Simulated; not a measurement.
Species: Cs3+. Configuration: [Kr] 4d10 5s2 5p4. Calculated with a radial shooting solver on a logarithmic mesh with Libxc functionals: scalar-relativistic Kohn-Sham, PBE, spin-polarised, spherical densities, finite nucleus; open shells are filled with parallel spins first (spin-orbit coupling, left out, can overturn this in heavy ions); Fermi nuclear charge, rms radius 4.8041 fm.

Normalised radial functions P(r) = r R(r), r in bohr:

r	5s up	5s down	5d up
0.003913	0.0857	0.0865	0.0001
0.005219	0.1027	0.1037	0.0001
0.00696	0.1192	0.1204	0.0003
0.009358	0.1325	0.1337	0.0006
0.01248	0.1366	0.1379	0.0014
0.01665	0.1250	0.1263	0.0029
0.02238	0.0885	0.0893	0.0063
0.02985	0.0230	0.0233	0.0129
0.04014	-0.0712	-0.0719	0.0259
0.05353	-0.1669	-0.1685	0.0482
0.0714	-0.2206	-0.2227	0.0837
0.09599	-0.1723	-0.1739	0.1335
0.128	0.0003	0.0003	0.1841
0.1708	0.2251	0.2273	0.2096
0.2296	0.3244	0.3274	0.1679
0.3062	0.1331	0.1340	0.0346
0.4084	-0.2592	-0.2621	-0.1603
0.5491	-0.4898	-0.4941	-0.3159
0.7323	-0.2276	-0.2275	-0.2955
0.9768	0.3768	0.3835	-0.0641
1.313	0.8551	0.8599	0.2989
1.752	0.8665	0.8615	0.6054
2.336	0.5341	0.5305	0.7021
3.141	0.1924	0.1950	0.5506
4.189	0.0397	0.0415	0.2957
5.587	0.0039	0.0042	0.0969
7.512	0.0001	0.0002	0.0162

5s up: eigenvalue -54.780 eV, 4 radial nodes at r = 0.0323, 0.128, 0.340, 0.823 bohr, <r> = 1.67 bohr, 90 % of the charge inside 2.39 bohr. 5s down: eigenvalue -53.022 eV, 4 radial nodes at r = 0.0323, 0.128, 0.340, 0.822 bohr, <r> = 1.67 bohr, 90 % of the charge inside 2.39 bohr. 5d up (empty): eigenvalue -21.916 eV, 2 radial nodes at r = 0.323, 1.03 bohr, <r> = 2.59 bohr, 90 % of the charge inside 3.81 bohr.

Timing: the calculation behind this took 0.31 s of wall time on one thread of Arm Neoverse N1. The host was shared with other jobs, which can slow a run.
